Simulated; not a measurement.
`CB(S)C[SiH3]` + `[CH3][Ga]([CH3])[F]` → `CB(C)C[SiH3]` + `[CH3][Ga]([F])[SH]`  (redistribution)

Calculated with an electronic-structure code (gas phase, PBE0-D4/def2-TZVP geometries, no zero-point term in ΔE). CCSD(T)/CBS adds triple-zeta CCSD(T) − MP2 to the extrapolated MP2 energy (def2 sets, frozen cores). For Ga outer-core shells are correlated without core-valence functions, which leaves a few kJ/mol of doubt a bond. Scalar relativity is left out up to krypton. Each species was taken in one conformer, which may not be the lowest.

```tsv
species	HF/CBS(def2) energy (Eh)
`CB(S)C[SiH3]`	-792.26409
`[CH3][Ga]([CH3])[F]`	-2102.10446
`CB(C)C[SiH3]`	-433.72878
`[CH3][Ga]([F])[SH]`	-2460.65146
```

(1) Work out ΔE.

Largest T1 diagnostic among the species: 0.013.

## Answers

(1) ΔE = (-433.72878) + (-2460.65146) − (-792.26409) − (-2102.10446) = -0.01169 Eh = -30.7 kJ/mol. CCSD(T)/CBS gives -13.7 kJ/mol.

In def2-TZVPP, CCSD(T) changes the Hartree–Fock value by +16.4 kJ/mol (the triples alone add +2.4 kJ/mol) and MP2 changes it by +19.1 kJ/mol. From PBE to PBE0 (25 % exact exchange), in def2-TZVPP and without D4, ΔE moves by −3.5 kJ/mol.

Wall times of runs on species here (8 to 16 atoms): PBE0-D4/def2-TZVPP single point (4 runs), 1.5 to 5.5 s each; CCSD(T)/def2-TZVPP single point (4 runs), 29 s to 19 min each. They ran on 4 threads of Arm Neoverse V1 (where recorded). Some hosts were shared, and the program was a development build.
